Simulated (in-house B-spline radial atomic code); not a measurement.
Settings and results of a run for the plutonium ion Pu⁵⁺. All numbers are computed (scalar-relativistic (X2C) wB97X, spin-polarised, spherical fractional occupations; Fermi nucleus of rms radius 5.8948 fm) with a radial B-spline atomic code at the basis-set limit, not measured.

Command:
```bash
python run_scf.py task.json out
```
Settings (nuclear radius in fm, mass in u):
```
Z                94
configuration    [Rn] 5f3
hamiltonian      x2c
method           wb97x
spin_polarised   True
nucleus          fermi
rms_radius       5.8948
atomic_mass      244.0642
speed_of_light   137.035999084
```

Output (hartree, bohr):
```
 radial grid: 70 intervals, B-splines of order 8, outer radius 33.6842 bohr

 iter        energy (Eh)    residual
    1      -29565.219404    1.54e+00
    2      -29574.589274    3.79e-01
    3      -29577.250734    9.98e-02
    4      -29577.442595    3.54e-02
    5      -29577.463715    1.20e-02
    6      -29577.466518    2.05e-03
    7      -29577.466589    8.15e-04
    8      -29577.466605    1.02e-04
    9      -29577.466605    7.36e-06
   10      -29577.466605    7.32e-07

 total energy                    -29577.46661
 kinetic                           36655.0598
 electron-nucleus                 -76569.6432
 Hartree                           10842.3281
 exact exchange                      -90.3742
 exchange-correlation               -414.8371

 orbital      occ     eigenvalue          <r>       <r^2>       <1/r>       r_max
 1s up      1.000     -4477.4309     0.012267 0.000218468     148.317    0.006724
 1s down    1.000     -4477.4309     0.012267 0.000218468     148.317    0.006724
 2s up      1.000      -846.8203    0.0544328  0.00358632     35.6104     0.04649
 2s down    1.000      -846.8200    0.0544327   0.0035863     35.6104     0.04649
 2p up      3.000      -705.0713    0.0511148  0.00322197       25.51     0.03925
 2p down    3.000      -705.0710    0.0511147  0.00322195       25.51     0.03925
 3s up      1.000      -217.6805     0.142454   0.0233918     12.5107      0.1326
 3s down    1.000      -217.6651      0.14245   0.0233904     12.5113      0.1326
 3p up      3.000      -178.2578     0.146594   0.0250617     9.88301       0.135
 3p down    3.000      -178.2412     0.146589   0.0250599     9.88349       0.135
 3d up      5.000      -142.4410      0.13459   0.0211804     8.89896      0.1109
 3d down    5.000      -142.4267     0.134582   0.0211779     8.89944      0.1109
 4s up      1.000       -58.2220      0.30914    0.108032     5.24705      0.2951
 4s down    1.000       -58.2128      0.30916    0.108043     5.24625      0.2951
 4p up      3.000       -45.2292     0.332244    0.125518     4.33159      0.3148
 4p down    3.000       -45.2216     0.332252    0.125518     4.33114      0.3148
 4d up      5.000       -31.7335     0.346018    0.137824     3.84107       0.319
 4d down    5.000       -31.7249     0.345999    0.137796     3.84086       0.319
 5s up      1.000       -14.9937     0.640657    0.458691     2.29971      0.6104
 5s down    1.000       -14.9462     0.639522    0.457039     2.30507      0.6099
 5p up      3.000       -10.8863     0.717146     0.57686     1.91855      0.6753
 5p down    3.000       -10.8209     0.715382    0.574045     1.92449      0.6743
 4f up      7.000       -17.9576     0.340435    0.135351     3.48343      0.2757
 4f down    7.000       -17.9408     0.340444    0.135333     3.48296      0.2758
 5d up      5.000        -6.4126     0.836674    0.793394      1.5865      0.7619
 5d down    5.000        -6.3191     0.833986    0.788605     1.59313      0.7597
 6s up      1.000        -4.0792      1.36221     2.06424    0.996916       1.272
 6s down    1.000        -4.0025      1.37199     2.09438    0.987282       1.276
 6p up      3.000        -2.9424      1.59893     2.84652    0.816096       1.478
 6p down    3.000        -2.8881      1.61588     2.90617    0.804325       1.488
 5f up      3.000        -2.1643      1.17324     1.61607     1.10542      0.9542
```


Caution: exact exchange at fractional occupations of open shells leaves self-interaction of up to several eV.

One-electron X2C: radii and densities carry no picture-change correction, so inner-shell <1/r> comes out high (for 1s by about 2 % at Z = 33, 5 % at 54, 10 % at 75, 30 % at 118) and <r> low.

Run time: the calculation behind this took 1.3 s on one thread (processor not recorded).
